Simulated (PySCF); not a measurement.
One formula, C6H8O2, several structures.

PySCF, CAM-B3LYP/def2-SVPD, density fitting, gas phase; each molecule at its own GFN2-xTB geometry, one conformer. Singlet excitations by full TDDFT with frozen cores and triplets by Tamm–Dancoff TDDFT. 

Torsions of the conformers computed, which needn't be the lowest (atom-mapped SMILES):
- `[CH2:1]=[CH:2]/[CH:3]=[CH:4]/[O:5][C:6]([CH3:7])=[O:8]`: C1–C2–C3–C4 180°, C3–C4–O5–C6 180°, C4–O5–C6–C7 180°
- `[CH2:1]=[CH:2][CH2:3][C@@H:4]1[CH2:5][C:6](=[O:7])[O:8]1`: C1–C2–C3–C4 119°, C2–C3–C4–C5 -73°
- `[CH2:1]=[CH:2][C:3](=[O:4])[C:5](=[O:6])[CH2:7][CH3:8]`: C1–C2–C3–O4 2°, C2–C3–C5–O6 -6°, C3–C5–C7–C8 179°
- `[O:1]=[C:2]([OH:3])[CH2:4][CH2:5][CH:6]1[CH:7]=[CH:8]1`: O1–C2–C4–C5 -35°, C2–C4–C5–C6 -70°, C4–C5–C6–C7 87°, H–O3–C2–O1 -1°
- `[CH3:1][O:2][CH2:3][c:4]1[cH:5][cH:6][o:7][cH:8]1`: C1–O2–C3–C4 -65°, O2–C3–C4–C5 -56°
- `[CH3:1][O:2][C:3]1=[CH:4][C:5](=[O:6])[CH2:7][CH2:8]1`: C1–O2–C3–C4 0°
- `[CH2:1]=[CH:2][CH2:3][C@@H:4]1[CH2:5][O:6][C:7]1=[O:8]`: C1–C2–C3–C4 115°, C2–C3–C4–C5 -76°
- `[CH3:1][CH2:2][O:3][c:4]1[cH:5][cH:6][cH:7][o:8]1`: C1–C2–O3–C4 73°, C2–O3–C4–C5 -169°
- `[CH3:1][O:2][C:3](=[O:4])[C@@H:5]1[CH:6]=[CH:7][CH2:8]1`: C1–O2–C3–O4 -1°, O2–C3–C5–C6 -96°
- `[CH3:1][O:2][C@H:3]1[C:4](=[O:5])[CH:6]=[C:7]1[CH3:8]`: C1–O2–C3–C4 76°

Reference: `C=C/C=C/OC(C)=O`, with HOMO energy -7.83 eV, LUMO energy 0.02 eV, lowest singlet excitation 5.50 eV, lowest triplet excitation 3.13 eV, mean polarisability 90.1 au and dipole moment 1.94 D.

Changes against it:

```csv
molecule,Δ electronic energy (kcal/mol),Δ HOMO energy (eV),Δ LUMO energy (eV),Δ lowest singlet excitation (eV),Δ lowest triplet excitation (eV),Δ mean polarisability (au),Δ dipole moment (D)
COCc1ccoc1,+11.1,-0.24,+1.15,+0.77,+0.95,-15.3,-1.23
COC1=CC(=O)CC1,-9.1,-0.59,+0.29,-1.14,+0.78,-12.6,+2.54
C=CC[C@@H]1COC1=O,+5.8,-1.43,+0.84,+0.43,+1.39,-15.5,+2.46
CCOc1ccco1,+6.1,+0.71,+1.32,+0.25,+0.74,-14.3,-0.82
COC(=O)[C@@H]1C=CC1,+14.6,-0.86,+0.96,+0.30,+1.16,-16.3,-0.29
CO[C@H]1C(=O)C=C1C,+24.5,-0.37,-0.18,-1.59,+0.39,-13.2,+1.61
```

Rows whose labels were lost:

| row | Δ electronic energy (kcal/mol) | Δ HOMO energy (eV) | Δ LUMO energy (eV) | Δ lowest singlet excitation (eV) | Δ lowest triplet excitation (eV) | Δ mean polarisability (au) | Δ dipole moment (D) |
| --- | --- | --- | --- | --- | --- | --- | --- |
| P | +3.9 | -0.86 | -1.76 | -2.83 | -0.95 | -12.7 | -1.33 |
| Q | +3.0 | -1.57 | +0.82 | +0.48 | +1.37 | -15.3 | +2.70 |
| R | +28.3 | -0.73 | +1.02 | +0.42 | +0.98 | -17.1 | -0.66 |

Task: Which row belongs to which of `C=CC[C@@H]1CC(=O)O1`, `C=CC(=O)C(=O)CC` and `O=C(O)CCC1C=C1`?

Result: P = `C=CC(=O)C(=O)CC`, Q = `C=CC[C@@H]1CC(=O)O1` and R = `O=C(O)CCC1C=C1`. P and Q are told apart most clearly by the lowest singlet excitation (-2.83 against +0.48 eV); P and R are told apart most clearly by the lowest singlet excitation (-2.83 against +0.42 eV); Q and R are told apart most clearly by the electronic energy (+3.0 against +28.3 kcal/mol); Q comes close to the labelled row of `C=CC[C@@H]1COC1=O` in every column.

Task: Which row has the smallest HOMO–LUMO gap and which the largest, and does the HOMO or the LUMO shift more there?

Result: Smallest, counted from the reference: P, -0.90 eV (HOMO -0.86, LUMO -1.76), the larger shift being that of the LUMO. Largest: Q, +2.39 eV (HOMO -1.57, LUMO +0.82), the larger shift being that of the HOMO.

Task: Fit a straight line for the change of the LUMO energy against that of the lowest singlet excitation over the labelled rows, and test it on P, Q and R.

Result: Over the 6 labelled rows the slope is 0.551 eV/eV, the intercept +0.82 eV, r = 0.93 and the standard error 0.23 eV. P: predicted -0.74, computed -1.76 eV; Q: predicted +1.08, computed +0.82 eV; R: predicted +1.05, computed +1.02 eV. The mean miss is 0.44 eV, against 0.96 eV for guessing the labelled rows' mean: the line carries over to these rows.

Run times: 10 timed runs behind this (TDDFT CAM-B3LYP/def2-SVPD; inputs of 16 atoms) took 37 to 96 s of wall time each (median 60 s), on one thread of Intel Xeon 6975P-C or Intel Xeon Platinum 8375C (where recorded). Some hosts were shared with other jobs, which can slow a run.
